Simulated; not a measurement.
`[BH2][Al]([NH2])[C](=C)Cl` + CH₄ → `[BH2][Al]([CH3])[NH2]` + `C=CCl`  (formal exchange of groups at the Al–C bond)

Isolated molecules relaxed with PBE0-D4/def2-TZVP; ΔE leaves out vibrations. CCSD(T)/CBS adds triple-zeta CCSD(T) − MP2 to the extrapolated MP2 energy (def2 sets, frozen cores). This one scheme is used for every species. DFT in def2-TZVPP. Each species was taken in one conformer, which may not be the lowest.

```csv
level,ΔE (kcal/mol)
r2SCAN0-D4,6.3
PBE-QIDH,6.0
LC-ωPBE,4.5
CCSD/def2-SVP,7.0
CCSD(T)/def2-SVP,7.4
MP2/def2-TZVPP,7.1
CCSD/def2-TZVPP,6.1
HF/def2-QZVPP,5.8
```

Task: What does CCSD(T)/CBS give? (Best estimate.)

Result: Computed: +6.7 kcal/mol. The listed levels differ from it by -0.4, -0.7, -2.2, 0.3, 0.7, 0.4, -0.6, -0.9 kcal/mol.

Task: What do rigid-rotor, harmonic-oscillator terms from PBE0-D4/def2-TZVP frequencies (298.15 K, 1 bar) make of the CCSD(T)/CBS value? (An estimate is asked.)

Result: Computed: ΔZPE = +0.3 kcal/mol, ΔH = +6.3 kcal/mol, ΔS = 21 J/(mol·K), ΔG = +4.8 kcal/mol. Modes under 50 cm⁻¹ make the entropy rough.

Largest T1 diagnostic among the species: 0.012.

Leaving LDA and LC-ωPBE aside and taking each functional with its dispersion term where it has one, the values, not all of them listed here, spread over 1.6 kcal/mol, from PBE-QIDH to BLYP-D4. At CCSD(T), def2-SVP lies +0.8 kcal/mol from the extrapolated value and def2-TZVPP −0.1 kcal/mol. The D4 term adds +1.8 kcal/mol with B3LYP and +1.0 kcal/mol with PBE0; it sums over pairs of atoms, weighted by their polarisabilities, and B3LYP, whose exchange is more repulsive, gets the larger term.

B3LYP here is the variant with VWN-RPA as its local correlation; programs differ in this.

CCSD(T)/CBS has its own doubt, a few kJ/mol and more with outer-core shells, so smaller differences from it don't rank the levels.

Wall times of runs on species here (5 to 12 atoms): BLYP-D4/def2-TZVPP single point (4 runs), 0.25 to 3.7 s each; CCSD(T)/def2-SVP single point (4 runs), 0.2 to 5.5 s each; r2SCAN0-D4/def2-TZVPP single point (4 runs), 0.5 to 4.4 s each; CCSD(T)/def2-QZVPP single point (2 runs), 4.8 to 41 s each; PBE0-D4/def2-TZVP relaxation (4 runs), 0.85 s to 4.1 min each; CCSD(T)/def2-TZVPP single point (4 runs), 0.55 s to 4.8 min each. They ran on 2 to 4 threads of various Arm Neoverse and Intel Xeon processors (where recorded). Some hosts were shared, and the program was a development build.
